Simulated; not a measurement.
Species: AgF (charge 0, singlet). SMILES: [F][Ag]
Structure (B3LYP-D3(BJ)/def2-TZVP minimum search):
```xyz
2

Ag     0.0000     0.0000    -0.3209
F      0.0000     0.0000     1.6759
```
Charge 0, spin multiplicity 1.

Wanted: vertical triplet-singlet gap (E(triplet) - E(singlet); each state is the SCF solution reached for its spin; for the triplet T1 is 0.048), in eV. Correlated levels leave the core frozen; radicals and triplets are spin-unrestricted; no spin-orbit term is included. Frozen are the shells of the preceding noble gas and the d and f shells that filled before the atom's block. Elements after Kr use the def2 effective core potentials (scalar-relativistic). CBS marks a two-point X^-3 extrapolation of the correlation energy; Hartree-Fock from the larger set. The Hartree-Fock gap falls from 2.87 eV (def2-TZVPPD) to 2.69 eV (def2-QZVPPD), so the triplet may not be the same SCF solution in the two sets. The opposite jump in the correlation part is what lifts the CCSD(T) gap from 3.23 eV (def2-QZVPPD) to 3.37 eV on extrapolation: the two CBS rows are not reliable basis-set limits, and the differences from the last row carry the same uncertainty.

| level | program | vertical triplet-singlet gap (eV) | minus last row |
|---|---|---|---|
| HF/def2-SVPD | unnamed code | 2.83 | -0.54 |
| HF/def2-TZVPPD | unnamed code | 2.87 | -0.50 |
| HF/def2-QZVPPD | unnamed code | 2.69 | -0.68 |
| r2SCAN/def2-TZVPD | unnamed code | 2.40 | -0.97 |
| B3LYP/def2-TZVPD | unnamed code | 2.63 | -0.74 |
| BHLYP/def2-TZVPD | unnamed code | 2.84 | -0.53 |
| CAM-B3LYP/def2-TZVPD | unnamed code | 2.77 | -0.60 |
| wB97X-V/def2-TZVPD | unnamed code | 2.98 | -0.39 |
| B2PLYP/def2-TZVPD | unnamed code | 2.91 | -0.46 |
| MP2/def2-QZVPPD | unnamed code | 3.73 | 0.36 |
| RI-MP2/def2-QZVPPD | unnamed code | 3.73 | 0.36 |
| SCS-MP2/def2-SVPD | unnamed code | 3.47 | 0.10 |
| SCS-MP2/def2-QZVPPD | unnamed code | 3.71 | 0.34 |
| CCSD/def2-SVPD | unnamed code | 3.16 | -0.21 |
| CCSD/def2-TZVPPD | unnamed code | 3.22 | -0.15 |
| CCSD/def2-QZVPPD | unnamed code | 3.21 | -0.16 |
| CCSD/CBS(def2-TZVPPD,def2-QZVPPD) | unnamed code | 3.33 | -0.04 |
| CCSD(T)/def2-SVPD | unnamed code | 3.18 | -0.19 |
| CCSD(T)/def2-TZVPPD | unnamed code | 3.22 | -0.15 |
| CCSD(T)/def2-QZVPPD | unnamed code | 3.23 | -0.14 |
| CCSD(T)/CBS(def2-TZVPPD,def2-QZVPPD) | unnamed code | 3.37 | 0.00 |
